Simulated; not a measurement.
Compare A (`NBOC[SiH2]F`) with its isomer B (`CBO[SiH](N)F`).

Calculated with an electronic-structure code (gas phase, PBE0-D4/def2-TZVP geometries, no zero-point term in ΔE). CCSD(T)/CBS is the MP2 limit (def2-TZVPP, def2-QZVPP) plus CCSD(T) − MP2 in def2-TZVPP, frozen cores. DFT in def2-TZVPP. B3LYP here is the variant with VWN-RPA as its local correlation; programs differ in this. One conformer a species, not always the lowest.

A:

Z-matrix (Å, degrees):
```
C
Si 1 1.878
O 1 1.418 2 105.7
H 1 1.098 2 110.7 3 -120.6
H 1 1.099 2 110.6 3 120.6
F 2 1.604 1 108.3 3 -179.8
H 2 1.482 1 110.6 3 61.8
H 2 1.482 1 110.6 3 -61.5
B 3 1.370 1 121.0 2 179.3
N 9 1.400 3 123.1 1 0.1
H 9 1.196 3 116.6 1 -179.9
H 10 1.004 9 121.5 3 -180.0
H 10 1.005 9 124.7 3 0.1
```

B:

```xyz
13

C     0.233   -1.997    1.539
B    -0.499   -1.038    0.551
O     0.183   -0.057   -0.094
Si   -0.268    1.054   -1.209
N     0.583    2.466   -0.846
F     0.092    0.421   -2.629
H     0.106   -3.035    1.211
H     1.299   -1.789    1.645
H    -0.239   -1.949    2.527
H    -1.683   -1.144    0.341
H    -1.721    1.305   -1.238
H     0.395    3.333   -1.320
H     1.519    2.430   -0.478
```

(1) Which isomer does CCSD(T)/CBS put lower? Give the gap. (Estimate.)

(2) Give E(B) − E(A) in kJ/mol with ωB97M-V, CCSD/def2-TZVPP, HF/def2-TZVPP, PBE0-D4, MP2/def2-TZVPP, B3LYP, B3LYP-D4. (Best estimate.)

Largest T1 diagnostic: 0.012.

## Answers

(1) Computed: B, by 186.9 kJ/mol.

(2) Computed: ωB97M-V -182.9, CCSD/def2-TZVPP -186.2, HF/def2-TZVPP -196.2, PBE0-D4 -175.4, MP2/def2-TZVPP -191.0, B3LYP -178.1, B3LYP-D4 -178.3. None reverses the order clearly.

From PBE to PBE0 (25 % exact exchange), in def2-TZVPP and without D4, E(B) − E(A) moves by −10.0 kJ/mol. In def2-TZVPP, CCSD(T) changes the Hartree–Fock value by +12.9 kJ/mol (the triples alone add +2.9 kJ/mol) and MP2 changes it by +5.2 kJ/mol.

Wall-clock times of runs on species here (13 atoms): PBE0-D4/def2-TZVPP single point (2 runs), 2.1 to 2.2 s each; B3LYP-D4/def2-TZVPP single point (2 runs), 1.9 to 2.5 s each; wB97M-V/def2-TZVPP single point (2 runs), 3.1 to 3.4 s each; MP2/def2-QZVPP single point (2 runs), 3.9 to 4.2 s each; CCSD(T)/def2-TZVPP single point (2 runs), 4.2 to 5.5 s each; PBE0-D4/def2-TZVP relaxation (2 runs), 14 to 32 s each. They ran on one NVIDIA H100 GPU, with 2 threads of AMD EPYC 7R13. The hosts and some GPUs were shared with other jobs. The program was a development build.
